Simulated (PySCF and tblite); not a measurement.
Values are calculated unless marked as measured or tabulated.
C6H6N2S, numbered as in [NH2:1][C:2](=[S:3])[c:4]1[cH:5][cH:6][cH:7][n:8][cH:9]1.

Free energies: PBE0-D3(BJ)/def2-SVP (IEF-PCM, chloroform) on GFN2-xTB structures plus GFN2-xTB thermal terms, symmetry and mirror images included. Conformers within 3 kcal/mol (GFN2-xTB free energy) were kept, 10 at most. Run with PySCF (density fitting) and tblite.

Rotational constants are equilibrium values for the commonest isotopes; dipoles come from the energy level named and are polarised by its solvent model.

Torsions listed: H1–N1–C2–S3, S3–C2–C4–C5. Of a mirror pair one member is shown.

| conformer | shape | symmetry |
| --- | --- | --- |
| 1 | -174°, 27° | C1 (pair) |
| 2 | 171°, 149° | C1 (pair) |

Problem. Give the rotational constants and dipole components.

Solution. 
```
conformer  A (MHz)  B (MHz)  C (MHz)  abs μa (D)  abs μb (D)  abs μc (D)      κ  Ic−Ia−Ib (u Å²)
        1     3190      961      759        1.21        2.47        1.91  -0.83            -18.3
        2     3154      967      764        1.72        6.81        0.99  -0.83            -21.5
```

The run behind this (15 atoms in its input) took 77 s on one thread of Intel Xeon at 2.6 GHz. The host was shared with other jobs, which can slow a run.
